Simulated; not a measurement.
Species: neutral fermium. Configuration: [Rn] 5f11 7s2 7p1 (not the ground configuration). All-electron calculation, non-relativistic Kohn-Sham, BLYP, spin-unpolarised, spherical densities, point nucleus; relativity is left out, which matters for an element this heavy. Program: a radial shooting solver on a logarithmic mesh with Libxc functionals.

Unscreened Slater integrals over Kohn-Sham orbitals (eV).

| integral | value |
|---|---|
| F0(7p,7p) | 4.6899 |
| F2(7p,7p) | 2.5259 |
| F0(7p,7s) | 5.2175 |
| G1(7p,7s) | 3.2692 |
| F0(7p,5f) | 6.1656 |
| F2(7p,5f) | 0.70442 |
| G2(7p,5f) | 0.16857 |
| G4(7p,5f) | 0.14957 |
| F0(7p,6p) | 5.9939 |
| F2(7p,6p) | 1.2473 |
| G0(7p,6p) | 0.20433 |
| G2(7p,6p) | 0.28132 |
| F0(7s,7s) | 6.0423 |
| F0(7s,5f) | 7.8228 |
| G3(7s,5f) | 0.26717 |
| F0(7s,6p) | 7.5192 |
| G1(7s,6p) | 0.49549 |
| F0(5f,5f) | 24.922 |
| F2(5f,5f) | 12.473 |
| F4(5f,5f) | 8.1909 |
| F6(5f,5f) | 6.0338 |
| F0(5f,6p) | 17.281 |
| F2(5f,6p) | 6.7676 |
| G2(5f,6p) | 3.5175 |
| G4(5f,6p) | 2.7180 |
| F0(6p,6p) | 14.653 |
| F2(6p,6p) | 8.0252 |

Derived for the open shells (J is the average intra-shell exchange parameter used in DFT+U). 5f: F4/F2 = 0.657, F6/F2 = 0.484, J = (286 F2 + 195 F4 + 250 F6)/6435 = 1.037 eV. 7p: J = F2/5 = 0.5052 eV.

Cost: the calculation behind this took 0.16 s (wall time) on one thread (processor not recorded).
